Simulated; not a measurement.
CH4BN, SMILES `B[C]N` (excited triplet) (charge 0, multiplicity 3). This triplet is an excited state, 1.53 eV above the relaxed singlet at the level frozen-core CCSD(T)/cc-pVTZ.

Cartesian coordinates (Å):
SMILES: B[C]N
```xyz
7

B      1.3024     0.0464     0.3799
C     -0.0326    -0.4965     0.0441
N     -1.3026    -0.1386     0.0571
H      1.3575     1.1714     0.8132
H      2.2954    -0.6002     0.2301
H     -2.0318    -0.7605    -0.2498
H     -1.5883     0.7780     0.3776
```
Charge 0, spin multiplicity 3.

### Question
Give the natural occupations of the active orbitals, the CASSCF energy and the corrected energy for frozen-core fic-MRCISD+Q@CASSCF(6e,6o)/cc-pVTZ // PBE0-D3(BJ)/def2-TZVP.

### Answer

```json
{
  "natural_occupations": "1.98, 1.98, 1.00, 1.00, 0.02, 0.01",
  "CASSCF energy": "-119.3173 Ha",
  "corrected_energy": "-119.7525 Ha",
  "weight_of_the_reference": "0.893"
}
```
